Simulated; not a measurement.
The numbers below are computed, except where a source is named.
The americium ion Am22+, 73 electrons, occupied as [Xe] 4f14 5d5 (the NIST ground configuration).

Level of theory: scalar-relativistic Kohn-Sham, PBE, spin-unpolarised, spherical densities, point nucleus (a radial shooting solver on a logarithmic mesh with Libxc functionals).

Energy parts (hartree):
total: -30217.9694
kinetic: 36148.5507
electron-nucleus: -75659.0418
Hartree: 9772.7110
exchange-correlation: -480.1893

Orbitals (lengths in bohr, moments of r in powers of bohr; <r^-3> diverges for s and p1/2; r(max) is where P^2 peaks):
orbital  occ.  eigenvalue (hartree)  <r^-3>    r(max)
1s          2             -4637.024       -  0.007640
2s          2             -893.1415       -   0.04588
2p          6             -735.9321   54580   0.03962
3s          2             -241.7609       -    0.1301
3p          6             -198.4814   13420    0.1338
3d         10             -163.0344    1446    0.1095
4s          2             -76.26157       -    0.2889
4p          6             -62.09875    3620    0.3104
4d         10             -48.58436   359.4    0.3127
4f         14             -34.53836   82.23    0.2690
5s          2             -30.41722       -    0.5869
5p          6             -25.65620    1011    0.6468
5d          5             -20.71976   93.86    0.7066

The highest occupied level is 5d at -563.81 eV. The density falls to 0.001 e/bohr^3 at r = 1.69 bohr. Summed over all electrons, <r^2> = 11.28 bohr^2, which gives a Langevin (diamagnetic) susceptibility term of -8.94 x 10^-6 cm^3/mol. For comparison, the ionisation energy in NIST's Atomic Spectra Database is 571 eV (theoretical). In exact Kohn-Sham theory the highest level is minus the ionisation energy; the functional's error, spin-orbit coupling or QED terms that a run lacks, the filling of open shells and the uncertainty of a tabulated value can all part the two.

Beside tabulated values, note that spin-unpolarised runs miss the spin-polarisation part of the exchange energy of open shells, and scalar-relativistic runs lack spin-orbit coupling.

Run time: the run behind this took 0.23 s on one thread (processor not recorded).
